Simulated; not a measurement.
RuCp2 (C10H10Ru). Charge 0, multiplicity 3. Geometry PBE-D4/def2-SVP.

```xyz
21

Ru   -0.0005   -0.0026    0.0021
C     1.4887   -1.4603   -0.7446
C     1.9255   -0.9744    0.5323
C     2.2565    0.4268    0.3678
C     2.1828    0.7617   -1.0206
C     1.5617   -0.3484   -1.6740
H     1.2104   -2.4904   -0.9989
H     2.0417   -1.5560    1.4550
H     2.6320    1.0804    1.1657
H     2.3618    1.7522   -1.4571
H     1.3076   -0.4049   -2.7403
C    -1.9230    0.9381   -0.5554
C    -1.5018    1.4718    0.7076
C    -1.5682    0.3923    1.6727
C    -2.1768   -0.7459    1.0564
C    -2.2442   -0.4613   -0.3436
H    -2.0456    1.4879   -1.4967
H    -1.2295    2.5115    0.9272
H    -1.3163    0.4871    2.7369
H    -2.3492   -1.7217    1.5274
H    -2.6137   -1.1438   -1.1198
```

In the def2 sets Ru takes a core potential, while STO-3G treats all electrons; there is no spin–orbit coupling. At HF/STO-3G the charge 0 triplet is spin-contaminated (final ⟨S²⟩ up to 2.37, 2.00 for a pure state). At PBE0-D4/def2-TZVP a singlet of charge 0 lies 2.59 eV below the triplet, each at its own geometry.

Task: Estimate the α-spin orbital energies around the gap (eV) with HF/STO-3G, PBE-D4/def2-TZVP, r2SCAN-D4/def2-TZVP, PBE0-D4/def2-TZVP, ωB97M-V/def2-TZVP.

Result: 
```csv
orbital,HF/STO-3G,PBE-D4/def2-TZVP,r2SCAN-D4/def2-TZVP,PBE0-D4/def2-TZVP,ωB97M-V/def2-TZVP
HOMO−5,-8.14,-5.98,-6.20,-7.40,-9.78
HOMO−4,-8.12,-5.88,-6.16,-7.03,-9.56
HOMO−3,-7.80,-5.82,-5.96,-6.96,-9.21
HOMO−2,-7.13,-5.52,-5.78,-6.73,-9.20
HOMO−1,-6.75,-5.05,-5.37,-6.58,-8.74
HOMO,-4.39,-2.71,-2.92,-3.78,-5.78
LUMO,7.90,-1.72,-1.63,-0.73,1.28
LUMO+1,8.22,-0.04,0.17,0.79,1.88
LUMO+2,9.29,0.05,0.34,0.91,1.93
LUMO+3,9.48,0.09,0.68,1.09,1.96
LUMO+4,10.16,0.53,0.92,1.15,2.21
LUMO+5,11.78,0.58,1.12,1.20,2.98
β HOMO,-5.90,-4.45,-4.53,-5.80,-8.41
β LUMO,8.52,-3.94,-3.45,-2.34,-0.11
```

Run times: 5 timed runs behind this (inputs of 21 atoms) took 4.5 s to 3.6 min of wall time each (median 26 s), on 4 threads of Intel Xeon Platinum 8488C. Of these: PBE-D4/def2-TZVP single point, 13 s; r2SCAN-D4/def2-TZVP single point, 26 s; PBE0-D4/def2-TZVP single point, 48 s; wB97M-V/def2-TZVP single point, 3.6 min. Launch command: `dft run in.yaml --threads 4 --pin off --events-out ev --progress --plain --max-ram 9574MiB`. This isn't a like-for-like benchmark. The hosts were shared, so the times are rough. The program was a development build.
